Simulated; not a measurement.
Reactions of `C[CH2][Al]([CH3])[CH3]`.

Gas-phase electronic energies from the program, PBE0-D4/def2-TZVP geometries. CCSD(T)/CBS adds triple-zeta CCSD(T) − MP2 to the extrapolated MP2 energy (def2 sets, frozen cores). This one scheme is used for every species, atoms too. For atomizations the MP2-based limit and the directly extrapolated one differ by several kJ/mol either way, and by 10 to 25 for some Ge, Se and Sn compounds, so smaller differences from it don't rank the levels. DFT in def2-TZVPP. No spin–orbit coupling; open shells (•) take unrestricted orbitals. Spin–orbit coupling would lower the free atoms: a little for Al, C. One conformer a species, not always the lowest.

| reaction | PBE-D4 (kcal/mol) | CCSD(T)/CBS(def2) (kcal/mol) |
| --- | --- | --- |
| `C[CH2][Al]([CH3])[CH3]` → Al• + 4 C• + 11 H• | 1433.7 | 1419.0 |
| `C[CH2][Al]([CH3])[CH3]` + H₂O → `[CH3][Al]([CH3])[OH]` + `CC` | -36.7 | -38.1 |
| `C[CH2][Al]([CH3])[CH3]` + H₂ → `C[CH2][AlH][CH3]` + CH₄ | -5.3 | -5.7 |
| `C[CH2][Al]([CH3])[CH3]` → `[CH3][AlH][CH3]` + `C=C` | 34.0 | 31.7 |
| `C[CH2][Al]([CH3])[CH3]` + H–F → `C[CH2][Al]([CH3])[F]` + CH₄ | -47.3 | -48.6 |
| `C[CH2][Al]([CH3])[CH3]` + `BN[SiH2]Cl` → `BN(CC)[SiH2]Cl` + `[CH3][AlH][CH3]` | 12.1 | 12.0 |
| `C[CH2][Al]([CH3])[CH3]` → `C[CH2][Al][CH3]`• + `[CH3]`• | 82.4 | 86.4 |
| `C[CH2][Al]([CH3])[CH3]` + H₂S → `C[CH2][Al]([CH3])[SH]` + CH₄ | -32.4 | -32.5 |
| `C[CH2][Al]([CH3])[CH3]` + `CC(C)S` → `CC(C)[S][Al]([CH3])[CH3]` + `CC` | -32.2 | -32.7 |
| `C[CH2][Al]([CH3])[CH3]` → `CC(C)[CH2][AlH2]` | 19.9 | 18.6 |

Largest T1 diagnostic: 0.018, for Al•.

Wall-clock times of runs on species here (2 to 20 atoms): PBE-D4/def2-TZVPP single point (20 runs), 0.1 to 8.5 s each on 2 to 4 threads, plus one NVIDIA H100 GPU for 2 of the runs; PBE0-D4/def2-TZVP vibrational analysis (18 runs), 0.15 s to 8.3 min each on 2 to 4 threads. They ran on various AMD EPYC, Arm Neoverse and Intel Xeon processors (where recorded). Some hosts and some GPUs were shared, and the program was a development build.
